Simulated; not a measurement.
The actinium ion Ac5+, configuration [Hg] 6p4. All-electron calculation, scalar-relativistic Kohn-Sham, PBE, spin-polarised, spherical densities, finite nucleus; open shells are filled with parallel spins first (spin-orbit coupling, left out, can overturn this in heavy ions); Fermi nuclear charge, rms radius 5.6697 fm. Program: a radial shooting solver on a logarithmic mesh with Libxc functionals.

Normalised radial functions P(r) = r R(r), r in bohr:

r         5d down    6s up
0.002109   0.0002   0.0927
0.003275   0.0005   0.1127
0.005086   0.0015   0.1246
0.007834   0.0048   0.1147
0.01216    0.0146   0.0637
0.01889    0.0421  -0.0392
0.02932    0.1102  -0.1578
0.04553    0.2451  -0.1708
0.0707     0.4140   0.0390
0.1098     0.4049   0.2644
0.1704    -0.0642   0.0054
0.2647    -0.6282  -0.3725
0.4109    -0.2303   0.1496
0.633      0.8683   0.5112
0.9828     1.1297  -0.4351
1.526      0.4907  -0.9719
2.369      0.0733  -0.4200
3.679      0.0025  -0.0439
5.713      0.0000  -0.0007

5d down: eigenvalue -128.54 eV, 2 radial nodes at r = 0.163, 0.451 bohr, <r> = 0.953 bohr, 90 % of the charge inside 1.39 bohr. 6s up: eigenvalue -87.426 eV, 5 radial nodes at r = 0.0163, 0.0666, 0.171, 0.379, 0.834 bohr, <r> = 1.55 bohr, 90 % of the charge inside 2.18 bohr.

Timing: the calculation behind this needed 0.23 s of wall time on one thread (processor not recorded).
